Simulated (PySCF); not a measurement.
Isomers C₃H₈O₃Si₂:

A. SMILES [SiH]([C@@H]1[Si@H](C=O)C1)(O)O
B. SMILES C=CO[Si@@](O)([SiH3])C=O
C. SMILES C#C[SiH2]O[Si@H](O)OC
D. `C[Si@@H]1O[SiH2]CC(=O)O1`
E. SMILES C12([SiH2]O[Si@H](O)O1)CC2
F. `InChI=1S/C3H8O3Si2/c1-8-5-2-3(4)6-7-8/h8H,2,7H2,1H3/t8-/m0/s1`

Spectrum 1. 1H NMR (400 MHz, computed): δ 5.00 (m, 1H), 4.94 (m, 1H), 4.26 (s, 1H), 2.45 (br s, 1H), 1.10 (m, 1H), 1.09 (m, 1H), 0.41 (m, 1H), 0.28 (m, 1H). 13C{1H} NMR (computed): δ 48.0 (C), 14.4 (CH2), 12.4 (CH2).

Spectrum 2. 1H NMR (400 MHz, computed): δ 12.54 (d, 1H), 5.73 (br s, 1H), 5.01 (d, 1H), 3.53 (m, 1H), 2.01 (br s, 1H), 1.37 (m, 1H), 1.34 (m, 1H), 0.87 (m, 1H). 13C{1H} NMR (computed): δ 258.7 (CH), 14.6 (CH), 10.7 (CH2).

Spectrum 3. 1H NMR (400 MHz, computed): δ 5.76 (m, 1H), 5.75 (m, 1H), 5.51 (m, 1H), 4.65 (m, 1H), 4.32 (m, 1H), 0.47 (d, 3H). 13C{1H} NMR (computed): δ 168.0 (C), 67.8 (CH2), -1.3 (CH3).

Spectrum 4. 1H NMR (400 MHz, computed): δ 5.26 (m, 1H), 5.07 (m, 1H), 4.49 (s, 1H), 3.92 (s, 3H), 2.36 (br s, 1H), 1.98 (m, 1H). 13C{1H} NMR (computed): δ 101.5 (CH), 91.1 (C), 51.2 (CH3).

Spectrum 5. 1H NMR (400 MHz, computed): δ 5.37 (m, 1H), 5.31 (m, 1H), 5.28 (m, 1H), 2.33 (m, 1H), 2.05 (m, 1H), 0.36 (d, 3H). 13C{1H} NMR (computed): δ 170.6 (C), 29.9 (CH2), 2.4 (CH3).

Spectrum 6. 1H NMR (400 MHz, computed): δ 11.99 (s, 1H), 6.78 (m, 1H), 4.67 (m, 1H), 4.54 (m, 1H), 3.42 (s, 3H), 1.98 (br s, 1H). 13C{1H} NMR (computed): δ 252.3 (CH), 154.7 (CH), 99.5 (CH2).

PySCF 2.14 calculation with PBE0/pcSseg-1 with gauge-including orbitals and coordinates at the GFN2-xTB level; fast rotation and ring inversion assumed for equivalent nuclei, a single conformation, no solvent, non-relativistic.

Chemical shifts δ = σref − σ; TMS for 1H and 13C, all at this level. Where no couplings were computed, multiplicities follow the n + 1 count of equivalent neighbours, and m marks all less simple cases (inequivalent or close neighbours, rings, F or P nearby). Shifts are as computed. Against solution values, carbons near 30 ppm lie about +3 ppm off and those near 130 ppm about +5 ppm. Of 1309 compounds with measured shifts, 239 miss one by over three times the rms of a fit or turn the order of signals round; such compounds aren't used in these exercises. OH and NH positions are gas-phase values without hydrogen bonding to other molecules.

Q: Which spectrum belongs to which compound?

A: 1–E, 2–A, 3–F, 4–C, 5–D, 6–B.

- Spectrum 1 (E): 3 13C signals; δC 48.0 is a three-membered-ring carbon; δC 14.4 is a three-membered-ring carbon.
- Spectrum 2 (A): 3 13C signals; δC 14.6 is a three-membered-ring carbon; δC 10.7 is a three-membered-ring carbon.
- Spectrum 3 (F): 3 13C signals; δC 67.8 is an sp3 CH2 bonded to O, α to a carbonyl; δC -1.3 is a methyl carbon bonded to Si.
- Spectrum 4 (C): 3 13C signals; δC 101.5 is a terminal alkyne carbon; δC 91.1 is an alkyne carbon.
- Spectrum 5 (D): 3 13C signals; δC 29.9 is an sp3 CH2 bonded to Si, α to a carbonyl; δC 2.4 is a methyl carbon bonded to Si.
- Spectrum 6 (B): 3 13C signals; δC 154.7 is an alkene carbon bearing oxygen; δC 99.5 is a β carbon of an enol-ether or enamine type C=C.

Run times: 6 timed runs behind this (PBE0/pcSseg-1 NMR shielding; inputs of 16 atoms) needed 28 to 77 s of wall time each (median 63 s), on one thread of Arm Neoverse N1 or Arm Neoverse V1 (where recorded). Some hosts were shared, so the times are rough.
